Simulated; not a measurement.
AlMe2(PH2) (C₂H₈AlP). The state is a singlet with charge 0. Geometry r2SCAN-D4/def2-SVP, basis def2-TZVP.

```xyz
12

Al   -0.060   -0.109   -0.087
C    -1.059    1.563    0.115
H    -1.751    1.707   -0.735
H    -0.410    2.454    0.161
H    -1.691    1.563    1.020
C     1.869   -0.125   -0.420
H     2.417    0.382    0.395
H     2.103    0.445   -1.338
H     2.304   -1.131   -0.536
P    -1.260   -2.118   -0.155
H    -0.330   -2.843    0.652
H    -2.132   -1.787    0.928
```

```csv
run,HOMO (eV),LUMO (eV)
A,-5.77,-1.58
B,-7.76,-0.04
C,-8.07,0.12
D,-9.40,1.19
E,-6.83,-0.82
F,-8.88,0.78
```

LC-ωPBE has ω = 0.4 bohr⁻¹.

Question: The runs used BHLYP, CAM-B3LYP, LC-ωPBE, PBE, PBE0, ωB97M-V. Estimate which is which.

Answer: A PBE (0 % exact exchange); B BHLYP (50 % exact exchange); C CAM-B3LYP (range-separated); D LC-ωPBE (range-separated); E PBE0 (25 % exact exchange); F ωB97M-V (range-separated). Exact exchange lowers occupied and raises empty levels; among semilocal functionals meta-GGAs tend to open the gap a little, and such runs are hard to tell apart. The gap grows from 4.19 eV (PBE) to 10.59 eV (LC-ωPBE).

Cost: 6 timed runs behind this (inputs of 12 atoms) needed 1.6 to 8 s of wall time each (median 2.3 s), on 4 threads of Arm Neoverse V1. Among them: LC-wPBE/def2-TZVP single point, 2 s; wB97M-V/def2-TZVP single point, 8 s. The times give a sense of scale, and aren't a controlled comparison. The hosts were shared with other jobs. The program was a development build.
